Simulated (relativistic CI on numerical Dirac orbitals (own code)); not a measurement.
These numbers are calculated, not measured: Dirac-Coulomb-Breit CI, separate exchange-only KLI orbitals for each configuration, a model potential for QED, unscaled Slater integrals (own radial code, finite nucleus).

The strongest absorption lines from the ground level of an ion, among the configurations computed and to levels below about 42700 eV (vacuum wavelength in Å, gf): 0.3727 (0.98), 0.3728 (0.98), 0.4130 (0.57), 0.5425 (1.3), 0.5443 (2), 0.5444 (2.7), 0.6710 (0.58), 1.0397 (0.62).

Problem. Which ion is it?
A. Cn CII
B. Cn CIV
C. Cm LXXXVIII
D. Cn CVI

Solution. B. Cn CIV has 9 electrons and the ground level 2s2.2p5 2P°_3/2; the strongest line goes to 2s2.2p4.3d 2D_5/2. The pattern of lines fixes the number of electrons, and along that sequence the line energies rise steadily with the charge (about as its square where n changes within one kind of shell, about linearly where n is kept but much faster in heavy ions where fine structure, which grows about as Z⁴, sets the gap, and irregularly where shells cross), which fixes Z. Configurations outside the model, such as inner-shell arrays, can give stronger lines. At this charge energies of transitions that change n are usually good to better than 1 %, and those within a shell (Δn = 0) to a few per cent.

LS names give the leading component of a level, which can be under half, so a name can repeat, a term be missing and a line seem to break the LS rules.

Run time: the calculation behind this took 0.49 s on one thread (processor not recorded).
